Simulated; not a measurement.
C2H5Cl2Si2 (`C=C[SiH](Cl)[SiH]Cl`) radical, relaxed with UKS PBE-D4/def2-SVP in the Gaussian-basis code of the program from a rough embedded geometry. The force threshold is 0.03 eV/Å; the program also tests the step.

The species carries charge 0 and has multiplicity 2.

Start:

```xyz
11

C     1.026    1.443    0.849
C    -0.152    0.772    0.845
Si   -0.968   -0.063   -0.571
Cl   -0.951    1.372   -2.096
Si   -0.011   -2.015   -1.189
Cl   -0.222   -3.451    0.296
H     1.640    1.472   -0.039
H     1.386    1.835    1.746
H    -0.751    0.731    1.807
H    -2.445   -0.217   -0.236
H     1.447   -1.879   -1.412
```

```csv
step,energy (eV),largest force (eV/Å),largest move (Å)
1,-42921.1856,2.222,0.000
2,-42921.3643,1.191,0.194
3,-42921.4000,1.449,0.194
4,-42921.5016,0.270,0.200
5,-42921.5177,0.128,0.200
6,-42921.5268,0.322,0.195
7,-42921.5347,0.149,0.038
8,-42921.5403,0.098,0.140
9,-42921.5428,0.076,0.052
10,-42921.5443,0.029,0.045
11,-42921.5447,0.022,0.038
```

End:

```xyz
11

C     0.866    1.626    0.903
C    -0.015    0.604    0.906
Si   -0.932    0.005   -0.609
Cl   -0.495    1.245   -2.240
Si   -0.176   -2.150   -1.190
Cl   -0.407   -3.323    0.541
H     1.069    2.203   -0.016
H     1.410    1.928    1.814
H    -0.193    0.033    1.837
H    -2.419   -0.014   -0.394
H     1.294   -2.158   -1.551
```

It took 9.5 s on 3 threads of an AMD EPYC 7R13 on a shared host and a share of an NVIDIA H100 80 GB, with 0.84 GiB of host memory at the peak.
